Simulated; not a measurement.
Reactions of C3H5ClSi (`C=C=C([SiH3])Cl`).

Gas-phase electronic energies from the program, PBE0-D4/def2-TZVP geometries. CCSD(T)/CBS is the MP2 limit (def2-TZVPP, def2-QZVPP) plus CCSD(T) − MP2 in def2-TZVPP, frozen cores. This one scheme is used for every species. Functionals use def2-TZVPP. For As, Ga outer-core shells are correlated without core-valence functions, which leaves a few kJ/mol of doubt a bond. Scalar relativity is left out up to krypton. One conformer a species, not always the lowest.

| reaction | CCSD(T)/CBS(def2) (eV) |
| --- | --- |
| `C=C=C([SiH3])Cl` → `ClCC1=C[SiH2]1` | ? |
| `C=C=C([SiH3])Cl` + `[F][GaH][O][SiH3]` → `[F][GaH][SiH3]` + `C=C=C(Cl)O[SiH3]` | ? |
| `C=C=C([SiH3])Cl` + `CN[SiH3]` → `CN([SiH3])[SiH3]` + `C=C=CCl` | -0.43 |
| `C=C=C([SiH3])Cl` → `[SiH3]C1=C(Cl)C1` | 0.70 |
| `C=C=C([SiH3])Cl` → `[SiH3]C1(Cl)C=C1` | 0.78 |
| `C=C=C([SiH3])Cl` + H₂ → `C=C=C[SiH3]` + HCl | -0.91 |
| `C=C=C([SiH3])Cl` + `O=CCO` → `O=CC[SiH3]` + `C=C=C(O)Cl` | 0.16 |
| `C=C=C([SiH3])Cl` + `C[As]1C[SiH2]1` → `[SiH3][As]1C[SiH2]1` + `C=C=C(C)Cl` | -0.36 |
| `C=C=C([SiH3])Cl` + `O[AsH]O` → `O[AsH][SiH3]` + `C=C=C(O)Cl` | 0.86 |
| `C=C=C([SiH3])Cl` + `B1O[SiH2]1` → `[SiH3][SiH]1BO1` + `C=C=CCl` | ? |

(1) Fill in the missing values. (Best estimate.)

Largest T1 diagnostic: 0.017, for `B1O[SiH2]1`.

## Answers

(1) The calculation gave: `C=C=C([SiH3])Cl` → `ClCC1=C[SiH2]1`: +0.08 eV; `C=C=C([SiH3])Cl` + `[F][GaH][O][SiH3]` → `[F][GaH][SiH3]` + `C=C=C(Cl)O[SiH3]`: +1.61 eV; `C=C=C([SiH3])Cl` + `B1O[SiH2]1` → `[SiH3][SiH]1BO1` + `C=C=CCl`: +0.09 eV.

Wall times of runs on species here (2 to 13 atoms): CCSD(T)/def2-QZVPP single point (2 runs), 0.15 to 0.95 s each on 2 threads; PBE0-D4/def2-TZVP vibrational analysis (19 runs), 0.15 s to 3.1 min each on 2 to 4 threads, plus one NVIDIA H100 GPU for one of the runs. They ran on various AMD EPYC, Arm Neoverse and Intel Xeon processors (where recorded). Some hosts and some GPUs were shared with other jobs. The program was a development build.
